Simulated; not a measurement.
Values are calculated unless marked as measured or tabulated.
The osmium ion Os3+, 73 electrons, occupied as [Xe] 4f14 5d5. Code: a radial shooting solver on a logarithmic mesh with Libxc functionals. Model: scalar-relativistic Kohn-Sham, SCAN, spin-unpolarised, spherical densities, finite nucleus; meta-GGA in the generalised Kohn-Sham scheme; Fermi nuclear charge, rms radius 5.4126 fm.

Unscreened Slater integrals over Kohn-Sham orbitals (cm^-1).

F0(5d,5d): 123780
F2(5d,5d): 64727
F4(5d,5d): 42925
F0(5d,5p): 141100
F2(5d,5p): 69669
G1(5d,5p): 83297
G3(5d,5p): 51544
F0(5d,4f): 159440
F2(5d,4f): 37400
F4(5d,4f): 17524
G1(5d,4f): 13180
G3(5d,4f): 12002
G5(5d,4f): 9492.2
F0(5d,5s): 146760
G2(5d,5s): 53906
F0(5p,5p): 170350
F2(5p,5p): 91950
F0(5p,4f): 209030
F2(5p,4f): 65989
G2(5p,4f): 27131
G4(5p,4f): 22390
F0(5p,5s): 181690
G1(5p,5s): 121370
F0(4f,4f): 362790
F2(4f,4f): 177650
F4(4f,4f): 112570
F6(4f,4f): 81310
F0(4f,5s): 234670
G3(4f,5s): 34648
F0(5s,5s): 196400

Derived for the open shells (J is the average intra-shell exchange parameter used in DFT+U). 5d: Racah B = F2/49 - 5 F4/441 = 834.3 cm^-1, C = 35 F4/441 = 3407 cm^-1, C/B = 4.08, F4/F2 = 0.663, J = (F2 + F4)/14 = 7689 cm^-1.

The calculation behind this took 0.17 s on one thread (processor not recorded).
